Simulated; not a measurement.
Consider the ligand exchange at the Si–C bond: `BC[SiH](F)Cl` + `BCS` → `BCS[SiH](F)Cl` + `BC`.

Gas-phase electronic energies from the program, PBE0-D4/def2-TZVP geometries. CCSD(T)/CBS is the MP2 limit (def2-TZVPP, def2-QZVPP) plus CCSD(T) − MP2 in def2-TZVPP, frozen cores. This one scheme is used for every species. DFT in def2-TZVPP. HSE06 is defined as in plane-wave codes. Each species was taken in one conformer, which may not be the lowest. Close contacts that the SMILES don't draw, and that count in the energies: S···B 2.11 Å in `BCS[SiH](F)Cl`.

`BC[SiH](F)Cl`:

Cartesian coordinates in Å:
```
B 0.642 0.119 -1.434
C -0.157 -0.687 -0.388
Si -0.440 0.317 1.147
F -1.126 -0.610 2.243
Cl 1.330 0.978 1.923
H 1.823 -0.021 -1.544
H 0.089 0.929 -2.121
H 0.337 -1.603 -0.049
H -1.182 -0.907 -0.713
H -1.317 1.485 0.936
```

`BCS`:

```xyz
8

B     0.001    0.691    0.782
C     0.026    0.102   -0.649
S     0.173   -1.690   -0.866
H    -0.116    0.004    1.756
H     0.056    1.880    0.908
H     0.813    0.587   -1.238
H    -0.912    0.455   -1.108
H    -0.040   -2.029    0.414
```

`BCS[SiH](F)Cl`:

Cartesian coordinates in Å:
```
B 0.698 0.762 -1.044
C -0.612 0.018 -1.405
S 0.346 -1.216 -0.399
Si 0.060 -0.524 1.606
F -0.058 -1.849 2.475
Cl -1.667 0.526 1.809
H 1.632 0.764 -1.787
H 0.696 1.466 -0.069
H -1.561 0.242 -0.931
H -0.728 -0.433 -2.388
H 1.194 0.244 2.133
```

`BC`:

Z-matrix (Å, degrees):
```
C
B 1 1.548
H 1 1.091 2 115.2
H 1 1.105 2 103.3 3 -114.8
H 1 1.091 2 115.2 3 130.4
H 2 1.199 1 120.9 3 -157.0
H 2 1.199 1 120.9 3 26.7
```

Is it downhill or uphill in electronic energy at CCSD(T)/CBS, and by how much? (An estimate is asked.)

The calculation gave: Downhill: ΔE = -0.71 eV.

What do these levels give: revPBE-D4, PBE0-D4, HSE06-D4, PBE, PBE0, HF/def2-SVP, MP2/def2-TZVPP, SCS-MP2/def2-TZVPP, CCSD/def2-TZVPP, HF/def2-QZVPP, SCS-MP2/def2-QZVPP, CCSD/CBS(def2)? (An estimate is asked.)

The calculation gave: revPBE-D4 -0.89, PBE0-D4 -0.80, HSE06-D4 -0.80, PBE -0.82, PBE0 -0.75, HF/def2-SVP -0.25, MP2/def2-TZVPP -0.79, SCS-MP2/def2-TZVPP -0.67, CCSD/def2-TZVPP -0.58, HF/def2-QZVPP -0.24, SCS-MP2/def2-QZVPP -0.67, CCSD/CBS(def2) -0.61 eV.

Largest T1 diagnostic among the species: 0.012.

From PBE to PBE0 (25 % exact exchange), in def2-TZVPP and without D4, ΔE moves by +0.07 eV. Leaving LDA and LC-ωPBE aside and taking each functional with its dispersion term where it has one, the values, not all of them listed here, spread over 0.30 eV, from revPBE-D4 to BHLYP-D4. LDA lies −0.14 eV from PBE without D4. At CCSD(T), def2-SVP lies +0.04 eV from the extrapolated value and def2-TZVPP +0.03 eV.

Wall-clock times of runs on species here (7 to 11 atoms): revPBE-D4/def2-TZVPP single point (4 runs), 1.2 to 3.4 s each on 2 to 4 threads; LC-wPBE/def2-TZVPP single point (4 runs), 1.5 to 4.3 s each on 2 to 4 threads; PBE0-D4/def2-TZVPP single point (4 runs), 1.3 to 6 s each on 2 to 4 threads; CCSD(T)/def2-QZVPP single point, 6.5 s on one NVIDIA H100 GPU, with 2 threads; PBE0-D4/def2-TZVP relaxation (4 runs), 12 to 80 s each on 2 to 4 threads; PBE0-D4/def2-TZVP vibrational analysis (4 runs), 38 s to 4.2 min each on 2 to 4 threads. They ran on Arm Neoverse V1 or Arm Neoverse V2 (where recorded). Some hosts and some GPUs were shared, and the program was a development build.
